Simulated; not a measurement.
Total energies of cis-Mo(NH3)2(CO)4 (C4H6MoN2O4) from the program at r2SCANh-D4/def2-TZVP, gas phase (1 Eh = 27.2114 eV = 2625.5 kJ/mol). The reference geometry is relaxed at PBE-D4/def2-SVP.

| atom | x (Å) | y (Å) | z (Å) |
| --- | --- | --- | --- |
| Mo1 | 0.301 | -0.293 | 0.076 |
| N2 | 0.161 | 1.792 | -0.993 |
| H3 | 0.779 | 1.749 | -1.813 |
| H4 | 0.514 | 2.560 | -0.409 |
| H5 | -0.760 | 2.087 | -1.347 |
| C6 | 0.358 | -2.036 | 0.970 |
| O7 | 0.391 | -3.080 | 1.506 |
| N8 | -1.984 | -0.018 | 0.536 |
| H9 | -2.146 | -0.375 | 1.487 |
| H10 | -2.577 | -0.582 | -0.085 |
| H11 | -2.366 | 0.938 | 0.523 |
| C12 | 2.212 | -0.466 | -0.324 |
| O13 | 3.357 | -0.569 | -0.564 |
| C14 | 0.834 | 0.544 | 1.849 |
| O15 | 1.209 | 0.959 | 2.876 |
| C16 | -0.069 | -1.287 | -1.659 |
| O17 | -0.214 | -1.922 | -2.630 |

```json
{"state": "charge 0 singlet", "geometry": "reference", "energy (Eh)": "-634.74041"}
{"state": "charge 1 doublet", "geometry": "reference", "energy (Eh)": "-634.48029"}
{"state": "charge -1 doublet", "geometry": "reference", "energy (Eh)": "-634.74540"}
{"state": "charge 0 triplet", "geometry": "relaxed at PBE-D4/def2-SVP", "energy (Eh)": "-634.66112"}
{"state": "free Mo atom (septet)", "geometry": "–", "energy (Eh)": "-68.13862"}
{"state": "free N atom (quartet)", "geometry": "–", "energy (Eh)": "-54.58116"}
{"state": "free H atom (doublet)", "geometry": "–", "energy (Eh)": "-0.49990"}
{"state": "free C atom (triplet)", "geometry": "–", "energy (Eh)": "-37.83336"}
{"state": "free O atom (triplet)", "geometry": "–", "energy (Eh)": "-75.05767"}
```

In the def2 sets Mo takes a core potential; there is no spin–orbit coupling.

**Question.** Work out the vertical ionisation energy to the doublet.

**Answer.** E(charge 1 doublet) − E(charge 0 singlet) = -634.48029 − (-634.74041) = 0.26012 Eh = 7.08 eV. For comparison, −ε of the highest occupied level is 5.03 eV at this level, 2.05 eV less.

**Question.** Work out the vertical electron affinity, to the doublet.

**Answer.** E(charge 0 singlet) − E(charge -1 doublet) = -634.74041 − (-634.74540) = 0.00499 Eh = 0.14 eV. The basis lacks diffuse functions, which makes affinities too small.

**Question.** Give the fundamental gap IE − EA, the Mulliken electronegativity (IE + EA)/2 and the hardness (IE − EA)/2.

**Answer.** From the values in Eh: IE − EA = 0.26012 − 0.00499 = 0.25513 Eh = 6.94 eV; (IE + EA)/2 = 3.61 eV; (IE − EA)/2 = 3.47 eV. The HOMO–LUMO gap of the same run is 3.37 eV, 3.57 eV smaller than the fundamental gap.

**Question.** Which of the charge 0 states is lowest, and how far above it are the others?

**Answer.** The singlet. triplet: -634.66112 − (-634.74041) = 0.07929 Eh = 208.2 kJ/mol. A quintet, which d6 allows, wasn't run and may lie lower.

**Question.** What is the binding energy per atom against free atoms?

**Answer.** Atoms: 1 × (-68.13862) + 2 × (-54.58116) + 6 × (-0.49990) + 4 × (-37.83336) + 4 × (-75.05767) = -631.86446 Eh. Binding: -631.86446 − (-634.74041) = 2.87595 Eh = 78.26 eV, or 4.60 eV for each of 17 atoms (no zero-point energy, no counterpoise term).

At r2SCANh-D4/def2-TZVP the highest occupied level of the charge -1 doublet lies above zero (up to 1.34 eV). Energy differences disagree on whether the electron is bound (positive means bound): 0.14 eV (vertical, against the charge 0 singlet, at r2SCANh-D4/def2-TZVP), but -0.28 eV at LC-ωPBE/def2-TZVP.

Timing: 4 timed runs behind this (r2SCANh-D4/def2-TZVP single point; inputs of 17 atoms) took 12 to 22 s of wall time each, on one NVIDIA H100 GPU, with 2 threads of AMD EPYC 7R13. Launch command: `dft run in.yaml --threads 2 --pin off --events-out ev --progress --plain --max-ram 32768MiB --backend cuda --devices 0, --max-vram 18GiB`. The hosts and some GPUs were shared, so the times are rough. The program was a development build.
